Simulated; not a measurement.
Values are calculated unless marked as measured or tabulated.
All-electron atom: Ne III in [He] 2s2 2p4. Code: a radial shooting solver on a logarithmic mesh with Libxc functionals. Model: Dirac Kohn-Sham, PW91, spin-unpolarised, spherical densities, finite nucleus; open shells fill j = l - 1/2 first; Fermi nuclear charge, rms radius 3.0055 fm.

Radial electron density D(r) = 4 pi r^2 rho(r):

```
   r/bohr * D(r) (the largest magnitude, 10.9, reaches the edge; | marks zero)
 0.005566 |*
 0.006798 | *
 0.008303 | *
  0.01022 |  *
  0.01249 |    *
  0.01537 |      *
  0.01878 |         *
  0.02293 |            *
  0.02824 |                 *
  0.03449 |                       *
  0.04246 |                              *
  0.05186 |                                     *
  0.06335 |                                             *
  0.07799 |                                                   *
  0.09526 |                                                      *
   0.1173 |                                                      *
   0.1433 |                                                 *
    0.175 |                                         *
   0.2154 |                                *
   0.2631 |                          *
    0.324 |                        *
   0.3957 |                           *
   0.4833 |                                *
    0.595 |                                   *
   0.7268 |                                 *
   0.8948 |                          *
    1.093 |                 *
    1.335 |        *
    1.644 |   *
    2.007 |*
    2.472 *
    3.019 *
```

D(r) has 2 maxima, at r = 0.103, 0.614 bohr, and minima at 0.311 bohr, inside which lie 2.21 electrons.

Run time: the calculation behind this took 0.08 s of wall time on one thread of Arm Neoverse N1. The host was shared with other jobs.
